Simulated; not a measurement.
Reactions of CH4FGaO2, SMILES `[OH][Ga]([OH])[CH2]F`.

Computed with an electronic-structure code on PBE0-D4/def2-TZVP structures; ΔE is electronic, products minus reactants. CCSD(T)/CBS adds triple-zeta CCSD(T) − MP2 to the extrapolated MP2 energy (def2 sets, frozen cores). This one scheme is used for every species. Double bonds are as drawn, so ΔE can hold a change between cis and trans. Functionals use def2-TZVPP. For Ga outer-core shells are correlated without core-valence functions, which leaves a few kJ/mol of doubt a bond. Scalar relativity is left out up to krypton. One conformer a species, not always the lowest.

```csv
reaction,ωB97M-V (kJ/mol),ωB97X-V (kJ/mol),PBE0-D4 (kJ/mol),B2PLYP (kJ/mol)
`[OH][Ga]([OH])[CH2]F` → `[CH]F` + `[OH][GaH][OH]`,369,376,395,372
`[OH][Ga]([OH])[CH2]F` + H₂ → `[OH][GaH][OH]` + fluoromethane,-47,-48,-47,-51
`[OH][Ga]([OH])[CH2]F` + `O[SiH2]O` → `O[SiH2]OCF` + `[OH][GaH][OH]`,21,18,23,23
`[OH][Ga]([OH])[CH2]F` + `C/C=C\F` → `C/C=C(\F)CF` + `[OH][GaH][OH]`,-10,-11,-10,-6
`[OH][Ga]([OH])[CH2]F` + H–F → `[OH][Ga]([OH])[F]` + fluoromethane,-100,-106,-96,-109
```

Question: Give the CCSD(T)/CBS values in the same order. (Best estimate.)

Answer: The calculation gave: 374, -45, 29, -5, -95 kJ/mol.

Largest T1 diagnostic: 0.018, for `[CH]F`.

Wall-clock times of runs on species here (2 to 12 atoms): PBE0-D4/def2-TZVPP single point (11 runs), 0.05 to 5.5 s each; PBE0-D4/def2-TZVP vibrational analysis (8 runs), 0.15 s to 4.8 min each. They ran on 2 to 4 threads of various Arm Neoverse processors (where recorded). Some hosts were shared, so the times are rough. The program was a development build.
